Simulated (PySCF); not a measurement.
Species: C₅H₁₃OPSi.
SMILES with atom numbers: `[CH3:1][Si@H:2]1[CH2:3][CH2:4][P@H:5](=[O:6])[CH2:7][CH2:8]1` (hydrogens: H9, H10, H11 on C1; H12 on Si2; H13, H14 on C3; H15, H16 on C4; H17 on P5; H18, H19 on C7; H20, H21 on C8)

Level: PBE0/pcSseg-1 in PySCF, non-relativistic, on one gas-phase PBE0-D3(BJ)/def2-SVP geometry that isn't relaxed in the solvent. The solvent is an IEF-PCM continuum (van der Waals radii × 1.2). Only the electrostatic response of the medium enters.

Gas phase at PBE0/pcSseg-1: HOMO -7.39 eV, LUMO 0.79 eV, dipole 4.93 D.

Question: What does the continuum do to the energy, the frontier levels and the dipole at PBE0/pcSseg-1 in chloroform?

Answer: 
```
   solvent      ε  E(solvent) − E(gas) (kcal/mol)  polarisation term (kcal/mol)  distortion of the solute (kcal/mol)  HOMO (eV)  LUMO (eV)  dipole (D)
chloroform  4.711                           -7.29                         -8.29                                 1.00      -7.51       1.07        5.87
```

Polarisation term: ½ Σ q·V over the induced surface charges. Distortion: the rise of the solute's own energy as its density leaves the gas-phase optimum.

Question: Which radius a makes the point-dipole formula ΔE = −[(ε − 1)/(2ε + 1)]·μ²/a³ give the value in chloroform, with the gas-phase dipole?

Answer: μ = 1.938 au and |ΔE| = 0.01162 Eh give a = 2.57 Å; the farthest nucleus lies 3.69 Å from the centroid of the nuclei, so such a sphere wouldn't even hold the nuclei. The formula assumes a rigid point dipole at the centre of a sphere.

Question: Which Hirshfeld charges (PBE0/pcSseg-1) respond most in chloroform (means over atoms taken as equivalent)?

Answer: 
| atoms | environment | gas (e) | solvent (e) | change |
| --- | --- | --- | --- | --- |
| O6 | phosphoryl oxygen | -0.415 | -0.462 | -0.047 |
| H17 | P–H hydrogen | -0.015 | -0.004 | +0.011 |
| H12 | Si–H hydrogen | -0.089 | -0.093 | -0.004 |
| H14/H21 | methylene hydrogen | +0.036 | +0.041 | +0.005 |
| Si2 | SiH silicon | +0.367 | +0.370 | +0.003 |
| H13/H20 | methylene hydrogen | +0.043 | +0.047 | +0.004 |
| P5 | phosphoryl phosphorus | +0.403 | +0.406 | +0.003 |
| C3/C8 | sp3 carbon bound to silicon | -0.160 | -0.157 | +0.003 |
| H16/H19 | methylene hydrogen | +0.050 | +0.052 | +0.002 |
| C4/C7 | sp3 carbon bound to phosphorus | -0.109 | -0.108 | +0.001 |
| H9/H10/H11 | methyl hydrogen | +0.045 | +0.047 | +0.002 |
| H15/H18 | methylene hydrogen | +0.051 | +0.052 | +0.001 |

Question: Which Mayer bond orders change most in chloroform?

Answer: 
```json
{"bond": "P5–O6", "length (Å)": "1.495", "gas": "1.810", "solvent": "1.741", "change": "-0.069"}
{"bond": "C4–P5", "length (Å)": "1.827", "gas": "0.904", "solvent": "0.919", "change": "+0.015"}
{"bond": "P5–C7", "length (Å)": "1.826", "gas": "0.905", "solvent": "0.920", "change": "+0.015"}
{"bond": "P5–H17", "length (Å)": "1.435", "gas": "0.873", "solvent": "0.880", "change": "+0.007"}
{"bond": "Si2–H12", "length (Å)": "1.501", "gas": "0.960", "solvent": "0.955", "change": "-0.005"}
{"bond": "C3–C4", "length (Å)": "1.532", "gas": "1.010", "solvent": "1.015", "change": "+0.005"}
{"bond": "C7–C8", "length (Å)": "1.532", "gas": "1.010", "solvent": "1.015", "change": "+0.005"}
{"bond": "C4–H16", "length (Å)": "1.104", "gas": "0.929", "solvent": "0.925", "change": "-0.004"}
```

Question: How do the nuclear quadrupole coupling constants eQVzz/h respond in chloroform?

Answer: 
```
  nucleus  Q (barn)  gas (MHz)  solvent (MHz)  η gas  η solvent
17O at O6   -0.0256      -6.04          -5.96   0.08       0.07
```

Hardware: Arm Neoverse N1, one thread, shared host with 64 logical CPUs at a one-minute load of 60. Cost: 86 s of wall time, 1.2 GiB resident at most. This is the whole shielding run at PBE0/pcSseg-1 in chloroform, SCF included.
